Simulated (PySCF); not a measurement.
This PySCF input asks for the NMR shieldings of `[SiH-](OC(=C)C)CC(F)(F)F`, [C5H8F3OSi]-; the geometry comes from GFN2-xTB.

```python
import basis_set_exchange as bse
import numpy as np
from pyscf import gto, dft
from pyscf.prop import nmr

atoms = """
C     2.296709    1.202434   -0.763314
C     1.885781    0.017955   -0.306265
C     2.864818   -1.100872   -0.015832
O     0.642893   -0.307778   -0.057408
Si   -0.722394    0.688107   -0.457309
C    -1.989365   -0.504863    0.415334
C    -3.292776    0.141665    0.259212
F    -4.353622   -0.555551    0.826997
F    -3.397175    1.360679    0.827049
F    -3.689825    0.306640   -1.020137
H     3.337525    1.397814   -0.957466
H     1.584875    1.974308   -0.983479
H     3.887460   -0.784408   -0.207809
H     2.774801   -1.413027    1.025212
H     2.630756   -1.961988   -0.642779
H    -0.606309    1.690697    0.652440
H    -1.824148   -0.676098    1.482532
H    -2.038763   -1.469398   -0.088633
"""
names = dict.fromkeys(["C", "O", "Si", "F", "H"], "pcSseg-1")
basis = {el: gto.basis.parse(bse.get_basis(n, elements=[el], fmt="nwchem")) for el, n in names.items()}
mol = gto.M(atom=atoms, basis=basis, charge=-1, verbose=0)
mf = dft.RKS(mol, xc="PBE0")
mf.grids.level = 2
mf.grids.alignment = dft.numint.BLKSIZE   # the property module wants whole blocks of grid points
mf.conv_tol = 1e-9
mf.kernel()

calc = nmr.RKS(mf)   # GIAO
C = mf.mo_coeff
Co = C[:, mf.mo_occ > 0]
resp = mf.gen_response(singlet=True, hermi=2)
def vind(x):   # induced exchange potential for any number of trial vectors
    d = np.einsum("pi,xij,qj->xpq", C, 2 * x.reshape(-1, C.shape[1], Co.shape[1]), Co, optimize=True)
    return np.einsum("xpq,pi,qj->xij", resp(d - d.transpose(0, 2, 1)), C, Co, optimize=True).ravel()
mo1, _ = nmr.rhf.solve_mo1(calc, with_cphf=vind)
sigma = calc.kernel(mo1)
for i, s in enumerate(sigma):   # ppm
    print("%2d %-2s %9.2f" % (i, mol.atom_pure_symbol(i), np.trace(s) / 3))
```

**Question.** Give the expected output.

**Answer.** 
```
 0 C     109.70
 1 C      22.43
 2 C     159.28
 3 O     179.24
 4 Si    317.42
 5 C     158.46
 6 C      43.57
 7 F     218.12
 8 F     247.87
 9 F     239.68
10 H      28.38
11 H      28.01
12 H      30.56
13 H      30.09
14 H      30.09
15 H      25.71
16 H      28.88
17 H      30.30
```

These numbers come from an equivalent density-fitted implementation of the same equations, which agrees with the script to about 0.01 ppm for H and up to a few tenths of a ppm for heavy atoms, so last digits may differ.

**Question.** Turn these shieldings into chemical shifts. Shifts are taken against calculated references (same method and geometry level): $^{13}$C (σ = 186.93 ppm), $^{29}$Si (σ = 349.16 ppm), $^{1}$H (σ = 31.72 ppm) vs TMS; $^{17}$O (σ = 336.08 ppm) vs H2O; $^{19}$F (σ = 170.95 ppm) vs CFCl3.

**Answer.** Averaging equivalent atoms: C 1: 164.5; C 6: 143.4; C 0: 77.2; C 5: 28.5; C 2: 27.6; O 3: 156.8; Si 4: 31.7; F 7/8/9: -64.3; H 15: 6.01; H 11: 3.71; H 10: 3.34; H 16/17: 2.12; H 12/13/14: 1.47 ppm. Unscaled 19F shifts against computed CFCl3 carry errors that often reach 10 to 50 ppm. Experimental scales use liquid or dissolved standards, which lie at an offset from isolated H2O (liquid H2O: subtract about 36 ppm).

Size and cost of the density-fitted run: 217 basis functions, 35 s wall time on 1 thread of an AMD EPYC 7R43 64-Core, shared host; peak memory 0.99 GiB.
